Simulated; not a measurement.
A set of 12 reactions (substitution), with CCSD(T)/CBS values in kJ/mol:

```tsv
reaction	ΔE
`CC(=O)C(F)F` + HBr → `FC(F)Br` + `CC=O`	41.0
`C=CSC` + `NB(N)O` → `CNB(N)O` + `C=CS`	34.7
`Cc1cncs1` + `CCC(=O)O` → `CCC(=O)OC` + `c1cscn1`	53.8
`CCCCl` + `[OH][In]([Cl])[Br]` → `C[O][In]([Cl])[Br]` + `CCCl`	62.6
`OC(O)F` + `C=N` → `C=NC(O)O` + H–F	-13.8
`CCC(C)(C)OC(C)=O` + `[SiH3][TeH]` → `CC[Te][SiH3]` + `CC(=O)OC(C)C`	-3.3
`[SiH3]C[SiH2]Cl` + CH₃NH₂ → `CNC[SiH2]Cl` + SiH₄	88.8
`CNC(O)O` + H–F → `CNC(O)F` + H₂O	-5.1
`CCC=S` + `O[SiH](F)[SiH3]` → `F[SiH]([SiH3])OC=S` + `CC`	23.7
`C#C[SiH2]O` + `[SiH3][SeH]` → `C#C[Se][SiH3]` + `O[SiH3]`	82.6
`C=CC(C)CC` + `[NH2][InH2]` → `C[NH][InH2]` + `C=CCCC`	48.1
`FCC[SiH2]Cl` + `OCF` → `FCOCF` + `C[SiH2]Cl`	5.5
```

Gas-phase electronic energies from the program, PBE0-D4/def2-TZVP geometries. CBS: MP2 limit from def2 TZ/QZ plus the TZ coupled-cluster correction, frozen cores. This one scheme is used for every species. Functionals use def2-TZVPP. B3LYP here is the variant with VWN-RPA as its local correlation; programs differ in this. Elements past krypton have def2 core potentials. For Br, In, Se, Te outer-core shells are correlated without core-valence functions, which leaves a few kJ/mol of doubt a bond. Scalar relativity is left out up to krypton. One conformer a species, not always the lowest.

**Question.** Give the mean, mean absolute and largest difference (level minus CCSD(T)/CBS, kJ/mol) for: PBE-D4, r2SCAN-D4, PBE0-D4, ωB97M-V, B2PLYP, PBE, r2SCAN, B3LYP, MP2/def2-TZVPP, CCSD/def2-TZVPP, HF/def2-QZVPP, HF/CBS(def2), MP2/CBS(def2), CCSD/CBS(def2). (An estimate is asked.)

**Answer.** The calculation gave: 
```csv
level,mean,mean absolute,largest
PBE-D4,-5.3,6.4,-18.5
r2SCAN-D4,-2.6,5.1,-16.7
PBE0-D4,-2.1,3.9,-11.6
ωB97M-V,-0.3,3.7,12.1
B2PLYP,-3.5,5.3,10.8
PBE,-6.0,7.6,-17.1
r2SCAN,-2.9,5.3,-16.0
B3LYP,-5.7,8.5,16.9
MP2/def2-TZVPP,0.4,3.0,-7.8
CCSD/def2-TZVPP,-0.2,3.0,8.9
HF/def2-QZVPP,-2.2,8.8,29.6
HF/CBS(def2),-2.2,8.8,29.6
MP2/CBS(def2),1.2,4.8,-8.9
CCSD/CBS(def2),0.6,1.2,3.6
```

The largest T1 diagnostic in the set is 0.016, for `C[NH][InH2]` (customary mark 0.02).

CCSD(T)/CBS is a level of theory with its own doubt, and the functionals carry their triple-zeta basis error, so these figures describe this set and don't rank the functionals.

Wall times of runs on species here (2 to 23 atoms): PBE-D4/def2-TZVPP single point (47 runs), 0.2 to 25 s each on 2 to 5 threads, plus one NVIDIA H100 GPU for 3 of the runs; B97M-V/def2-TZVPP single point (41 runs), 0.45 to 46 s each on 2 to 5 threads, plus one NVIDIA H100 GPU for 2 of the runs; MP2/def2-QZVPP single point (38 runs), 4.3 to 42 s each on 2 to 5 threads, plus one NVIDIA H100 GPU for 6 of the runs; PBE0-D4/def2-TZVP vibrational analysis (38 runs), 0.8 s to 5.2 min each on 2 to 4 threads, plus one NVIDIA H100 GPU for 2 of the runs. They ran on various AMD EPYC, Arm Neoverse and Intel Xeon processors (where recorded). Some hosts and some GPUs were shared with other jobs. The program was a development build.
